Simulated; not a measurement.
Two members of one family (GaH3 adduct), computed with an electronic-structure code in the gas phase. The two geometries come from different levels. Binding counts from free atoms in the multiplicity of their measured ground term, without zero-point energy. The structures are stationary points that may keep the symmetry of their start.

First: Ga(AsH3)H3 (singlet, charge 0, B3LYP-D4/def2-TZVP geometry).

```
atom   x (Å)   y (Å)   z (Å)
 Ga1   1.266  -0.914   0.272
 As2  -0.898   0.643  -0.192
  H3  -2.024   0.163  -1.082
  H4  -0.733   1.998  -0.843
  H5  -1.772   1.110   0.952
  H6   1.623  -1.131  -1.246
  H7   0.484  -2.042   1.044
  H8   2.054   0.173   1.096
```

```json
{"level": "PBE-D4/def2-SVP", "HOMO (eV)": "-6.66", "LUMO (eV)": "-1.06", "gap (eV)": "5.60", "binding per atom (eV)": "2.29"}
{"level": "PBE-D4/def2-TZVP", "HOMO (eV)": "-6.74", "LUMO (eV)": "-1.23", "gap (eV)": "5.51", "binding per atom (eV)": "2.29"}
{"level": "B3LYP-D4/def2-TZVP", "HOMO (eV)": "-7.79", "LUMO (eV)": "-0.69", "gap (eV)": "7.10", "binding per atom (eV)": "2.34"}
{"level": "PBE0-D4/def2-SVP", "HOMO (eV)": "-7.90", "LUMO (eV)": "-0.22", "gap (eV)": "7.68", "binding per atom (eV)": "2.28"}
{"level": "PBE0-D4/def2-TZVP", "HOMO (eV)": "-7.96", "LUMO (eV)": "-0.41", "gap (eV)": "7.56", "binding per atom (eV)": "2.28"}
```

Second: Ga(NCMe)H3 (singlet, charge 0, r2SCAN-D4/def2-SVP geometry).

```xyz
10

Ga    2.3384    0.4634   -0.6807
N     0.3342    0.0659   -0.1039
C    -0.7563   -0.1493    0.2172
C    -2.1202   -0.4200    0.6174
H    -2.6141   -1.0499   -0.1361
H    -2.6764    0.5240    0.7167
H    -2.1290   -0.9450    1.5847
H     2.7597    1.3042    0.5801
H     2.0307    1.2327   -2.0168
H     2.8331   -1.0261   -0.7787
```

**Question.** Estimate the same table for the second.

**Answer.** 
```tsv
level	HOMO (eV)	LUMO (eV)	gap (eV)	binding per atom (eV)
PBE-D4/def2-SVP	-6.02	-1.56	4.46	3.69
PBE-D4/def2-TZVP	-6.08	-1.63	4.45	3.66
B3LYP-D4/def2-TZVP	-7.09	-0.84	6.25	3.59
PBE0-D4/def2-SVP	-7.23	-0.50	6.72	3.62
PBE0-D4/def2-TZVP	-7.28	-0.57	6.71	3.59
```

Time and hardware: 17 timed runs behind this (inputs of 8 to 10 atoms) needed 0.4 to 14 s of wall time each (median 1.4 s), on 4 threads of AMD EPYC 7B13 or Intel Xeon 6975P-C. For example: PBE-D4/def2-SVP single point (2 runs, 8 to 10 atoms), 0.4 to 0.6 s each; PBE-D4/def2-TZVP single point (3 runs, 8 to 10 atoms), 0.66 to 4.4 s each; PBE0-D4/def2-TZVP single point (6 runs, 8 to 10 atoms), 0.75 to 14 s each; r2SCAN-D4/def2-SVP relaxation (10 atoms), 6 s. This isn't a like-for-like benchmark. The hosts were shared with other jobs. The program was a development build.
